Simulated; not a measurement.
Correlation energies from several functionals, in hartree. Species: Ag [Kr] 4d10 5s1; Rn [Rn]; Ir4+ [Xe] 4f14 5d5. Method: non-relativistic Kohn-Sham, PBE, spin-polarised, spherical densities, point nucleus; computed with a radial shooting solver on a logarithmic mesh with Libxc functionals. Every spin shell is full or empty, so the densities are truly spherical. Functionals are evaluated on that one density, not self-consistently.

functional	Ag	Rn	Ir4+
PW92	-4.4414	-8.9914	-7.7160
PZ	-4.4389	-9.0018	-7.7155
PBEsol	-2.8002	-5.9524	-5.0445
LYP	-2.3649	-4.6683	-3.9843
P86	-2.8016	-5.9824	-5.0567
PW91	-2.6706	-5.7063	-4.8413
OP (B88)	-2.2945	-4.5787	-3.9052
TPSS	-2.4736	-5.3212	-4.5006

Time and hardware: 3 timed runs behind this needed 0.32 to 0.43 s of wall time each, on one thread (processor not recorded).
